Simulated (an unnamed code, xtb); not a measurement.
Molecule: MoO$_{2}$ (charge 0, triplet). SMILES: [Mo](=[O])=[O]

Atoms: Mo1, O2, O3. Bonds: Mo1-O2, Mo1-O3.

Optimised bond lengths (Å) and angles (degrees) at several levels: GFN-FF with xtb; GFN1-xTB with xtb; PBE/def2-TZVP with the unnamed code; r2SCAN/def2-TZVP with the unnamed code; wB97X-V/def2-TZVP with the unnamed code.

```
coordinate  GFN-FF  GFN1-xTB  PBE/def2-TZVP  r2SCAN/def2-TZVP  wB97X-V/def2-TZVP
----------  ------  --------  -------------  ----------------  -----------------
Mo1-O2       1.677     1.651          1.703        (withheld)              1.682
O2-Mo1-O3    160.1     179.9          113.1        (withheld)              115.4
```

Question: Some entries are withheld; supply them.

Answer: 
- Mo1-O2, r2SCAN/def2-TZVP: 1.694
- O2-Mo1-O3, r2SCAN/def2-TZVP: 113.3
